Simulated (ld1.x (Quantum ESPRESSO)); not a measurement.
**Logarithmic derivatives: molybdenum (Mo), ultrasoft**

* Element: Mo
* Generator: ld1.x (Quantum ESPRESSO) 7.5
* Type: ultrasoft
* Functional: BLYP
* Relativity: non-relativistic
* Frozen core: [Ar] 3d10
* Valence charge: 14
* Reference configuration: 4s2 4p6 4d5 5s0.5 5p0 (charge +0.5)
* Partial waves: 4s (bound): rcut 1.45, rcutus 1.65 bohr; 5s (bound): rcut 1.45, rcutus 1.65 bohr; 4p (bound): rcut 1.80, rcutus 2.50 bohr; 5p (bound, empty): rcut 1.80, rcutus 2.50 bohr; 4d (bound): rcut 1.70, rcutus 1.80 bohr; 4d channel at 0.55 Ry: rcut 1.70, rcutus 1.80 bohr; 4f channel at 0.35 Ry: rcut 2.05, rcutus 2.60 bohr; 4f channel at 1.4 Ry: rcut 2.05, rcutus 2.60 bohr
* Local potential: all-electron potential smoothed inside 2.05 bohr (lloc = -1)
* Core correction: a·sin(br)/r model core inside 0.95 bohr
* Augmentation charge: PSQ, inside the norm-conserving radii

The phase is arctan(r·u′/u) with u = r·R(r), unwrapped; energies in Ry, scanned from -7 to 5 Ry. A pole is an energy at which the radial function vanishes at the test radius. The pseudo phase is shifted by a multiple of π to meet the all-electron one at the reference energy, and phase errors are pseudo minus all-electron; the curves can meet again beyond the range given. Levels narrower than the energy grid can be missing from the lists of poles.

For each channel, where are the poles, and over which energies does the pseudopotential scatter like the atom?

```csv
channel,radius (bohr),reference energy (Ry),"poles, all-electron","poles, pseudo",unbroken range about the reference energy with phases within 0.05 rad,phase error 1 Ry above the reference energy (rad)
s,2.84,-0.48,"-4.67, 1.83","-4.67, 1.80",below 1.0,+0.003
p,2.84,-0.24,"-2.94, 2.82","-2.94, -0.84, 0.57",-0.5 to -0.1,-0.749
d,2.84,-0.52,"-0.16, 4.79","-0.16, 4.83",the whole range,+0.000
f,2.84,0.35,2.65,2.67,below 3.7,+0.000
```

The ghost test of this file was not conclusive. Its overlap operator is not positive definite in a basis up to 400 Ry (lowest eigenvalue s -0.44, p -8.77), so the file is unfit for use: the generalised eigenproblem breaks down once the basis is large enough, and its test numbers describe a broken file.

Phases in the p channel:

```csv
E (Ry),all-electron,pseudo
-7.00,1.429,4.575
-6.48,1.422,4.569
-5.96,1.414,4.563
-5.44,1.405,4.555
-4.92,1.393,4.546
-4.40,1.378,4.535
-3.88,1.355,4.517
-3.36,1.294,4.468
-2.84,-1.685,1.477
-2.32,-1.791,1.396
-1.80,-1.844,1.377
-1.28,-1.911,1.410
-0.76,-2.027,-2.410
-0.24,-2.296,-2.296
0.28,-3.134,-4.229
0.80,-4.124,-4.842
1.32,-4.454,-4.995
1.84,-4.589,-5.126
2.36,-4.665,-5.312
2.88,-4.718,-5.649
3.40,-4.761,-6.266
3.92,-4.803,-6.910
4.44,-4.852,-7.269
4.96,-4.919,-7.453
```

The calculation behind this took 4.2 s of wall time on one thread (processor not recorded).
